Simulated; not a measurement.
A set of 12 reactions (redistribution), with CCSD(T)/CBS values in kJ/mol:

```
                                                                                                     reaction      ΔE
                                        `FB(Cl)Cl` + `CC[O][GeH]([F])[F]` → `CCOB(F)Cl` + `[F][GeH]([F])[Cl]`   -91.5
                         `CBC1[SiH2][SiH2]1` + `C[SiH2][AlH][F]` → `C[BH][AlH][F]` + `C[SiH2]C1[SiH2][SiH2]1`   105.3
                                          `B[CH2][AlH][CH3]` + `NC[S][GeH3]` → `[CH3][AlH][S][GeH3]` + `BCCN`   -88.2
`[CH3][Mo](=[O])(=[O])[F]` + `C[N](C)[Ga]([NH2])[OH]` → `C[N](C)[Mo](=[O])(=[O])[F]` + `[CH3][Ga]([NH2])[OH]`   -71.9
             `O/C=C/[SiH2]O` + `[CH3][Ge]([F])([F])[SiH3]` → `O/C=C/[SiH2][SiH3]` + `[CH3][Ge]([OH])([F])[F]`    55.4
                     `O[SiH2][SiH2]O` + `[BH2][Al]([CH3])[CH2]C` → `B[SiH2][SiH2]O` + `C[CH2][Al]([CH3])[OH]`   -86.6
                                    `O[SiH](O)C#[C][GeH3]` + `C[SiH2]O` → `C[SiH2][SiH](O)O` + `OC#[C][GeH3]`   249.6
                          `F[Si@@H](Cl)[Si@@H](F)Cl` + `CS[S][GeH3]` → `F[SiH](Cl)[S][GeH3]` + `CS[SiH](F)Cl`  -182.8
                        `C[S][Al]([F])[SiH3]` + `C#C[SiH](C)Cl` → `C[S][Al]([CH3])[F]` + `C#C[SiH]([SiH3])Cl`    15.4
                                                    `OCC[SiH2]O` + `BOC[SiH2]C` → `C[SiH2]C[SiH2]O` + `BOCCO`   -24.6
                                `[F][Ga]([F])[I]` + `C[SiH2][SiH2]O` → `[CH3][Ga]([F])[I]` + `O[SiH2][SiH2]F`   -62.3
                `[CH3][AlH][CH2]F` + `[OH][Al]([F])[O][SiH3]` → `F[CH2][AlH][O][SiH3]` + `[CH3][Al]([OH])[F]`   -19.8
```

Isolated molecules relaxed with PBE0-D4/def2-TZVP; ΔE leaves out vibrations. CCSD(T)/CBS is the MP2 limit (def2-TZVPP, def2-QZVPP) plus CCSD(T) − MP2 in def2-TZVPP, frozen cores. This one scheme is used for every species. Double bonds are as drawn, so ΔE can hold a change between cis and trans. DFT in def2-TZVPP. B3LYP here is the variant with VWN-RPA as its local correlation; programs differ in this. Elements past krypton have def2 core potentials. For Ga, Ge, I, Mo outer-core shells are correlated without core-valence functions, which leaves a few kJ/mol of doubt a bond. Scalar relativity is left out up to krypton. One conformer a species, not always the lowest. Close contacts that the SMILES don't draw, and that count in the energies: H···Si 1.62 Å in `C[SiH2]C1[SiH2][SiH2]1`.

Problem. Give the mean, mean absolute and largest difference (level minus CCSD(T)/CBS, kJ/mol) for: r2SCAN-D4, PBE0-D4, B3LYP-D4, ωB97X-V, ωB97M-V, PBE0, HF/def2-TZVPP, MP2/def2-TZVPP, CCSD/def2-TZVPP, CCSD(T)/def2-TZVPP, HF/def2-QZVPP, SCS-MP2/def2-QZVPP, HF/CBS(def2), CCSD/CBS(def2). (Estimate.)

Solution. Computed: 
```tsv
level	mean	mean absolute	largest
r2SCAN-D4	-0.7	6.1	-18.5
PBE0-D4	-1.5	7.0	-36.7
B3LYP-D4	-0.5	6.1	-18.4
ωB97X-V	0.2	4.9	-21.3
ωB97M-V	-1.0	4.5	-10.5
PBE0	-0.8	7.2	-35.9
HF/def2-TZVPP	2.0	8.2	-21.6
MP2/def2-TZVPP	-0.4	4.6	-13.6
CCSD/def2-TZVPP	0.8	2.6	9.2
CCSD(T)/def2-TZVPP	0.3	2.4	10.0
HF/def2-QZVPP	2.3	8.5	-21.3
SCS-MP2/def2-QZVPP	0.9	2.9	12.1
HF/CBS(def2)	2.3	8.5	-21.3
CCSD/CBS(def2)	0.5	1.9	6.7
```

The largest T1 diagnostic in the set is 0.025, for `[CH3][Mo](=[O])(=[O])[F]` (customary mark 0.02).

CCSD(T)/CBS is a level of theory with its own doubt, and the functionals carry their triple-zeta basis error, so these figures describe this set and don't rank the functionals.

Wall-clock times of runs on species here (4 to 15 atoms): PBE0-D4/def2-TZVPP single point (48 runs), 0.95 to 17 s each on 2 to 4 threads, plus one NVIDIA H100 GPU for 7 of the runs; r2SCAN-D4/def2-TZVPP single point (48 runs), 1.7 to 19 s each on 2 to 4 threads, plus one NVIDIA H100 GPU for 7 of the runs; B97M-V/def2-TZVPP single point (33 runs), 2.6 to 24 s each on 2 to 4 threads, plus one NVIDIA H100 GPU for 2 of the runs; MP2/def2-QZVPP single point (45 runs), 2.5 to 41 s each on 2 to 4 threads, plus one NVIDIA H100 GPU for 8 of the runs; PBE0-D4/def2-TZVP relaxation (48 runs), 5 s to 2.1 min each on 2 to 4 threads, plus one NVIDIA H100 GPU for 8 of the runs; PBE0-D4/def2-TZVP vibrational analysis (33 runs), 12 s to 3.8 min each on 2 to 4 threads, plus one NVIDIA H100 GPU for 2 of the runs. They ran on various AMD EPYC, Arm Neoverse and Intel Xeon processors (where recorded). Some hosts and some GPUs were shared, and the program was a development build.
